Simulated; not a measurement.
The structure below was handed to an optimiser as a first guess. SiCl2(CH3)2, start shape: trigonal monopyramidal, C at the apex.

```xyz
11

Si    -0.5889     0.0000    -0.7839
C     -0.5889     0.0000     1.0989
H     -1.6164     0.0000     1.4627
H     -0.0752    -0.8898     1.4627
H     -0.0752     0.8898     1.4627
C      1.2938     0.0000    -0.7839
H      1.6577     0.0000     0.2436
H      1.6577    -0.8898    -1.2976
H      1.6577     0.8898    -1.2976
Cl    -1.6612     1.8572    -0.7839
Cl    -1.6612    -1.8572    -0.7839
```
Charge 0, spin multiplicity 1.

Problem. Does this structure survive relaxation with PBE0/def2-TZVP, restricted, and what comes out?

Solution. After 9 energy evaluations the energy has fallen by 1.97 eV and the intended bonds are there, in a shape that is tetrahedral. The end point (Cs): first-order saddle, 161i cm⁻¹. The lowest imaginary mode moves mainly H8, H9, H7. The symmetry of the start probably held the run here.
Displaced along the imaginary mode, the structure relaxes by a further 0.067 eV and now the bonds are those of the previous point, in a shape that is tetrahedral (now against before: another conformation, C–Si–C–H torsions 60/180° against 0/60/120/180°). The end point (C2v): minimum.

Final geometry:
Distances (Å): Si1–C2 1.852, Si1–C6 1.852, Si1–Cl10 2.059, Si1–Cl11 2.059, C2–H3 1.091, C2–H4 1.093, C2–H5 1.093, C6–H7 1.093, C6–H8 1.093, C6–H9 1.091; angles (°): C2–Si1–C6 114.5, C2–Si1–Cl10 108.6, C2–Si1–Cl11 108.6, C6–Si1–Cl10 108.6, C6–Si1–Cl11 108.6, Cl10–Si1–Cl11 107.7, Si1–C2–H3 110.6, Si1–C2–H4 110.3, Si1–C2–H5 110.3, H3–C2–H4 108.5, H3–C2–H5 108.5, H4–C2–H5 108.7, Si1–C6–H7 110.3, Si1–C6–H8 110.3, Si1–C6–H9 110.6, H7–C6–H8 108.7, H7–C6–H9 108.5, H8–C6–H9 108.5.

Bonds are judged by distance (1.2 times the sum of covalent radii, 1.32 for bridging hydrogen, 1.5 where pieces are held stiffly; atoms across a flat four-ring of two O, N, S or halogen bridges, and doubly bridged s-block atoms, are not joined).
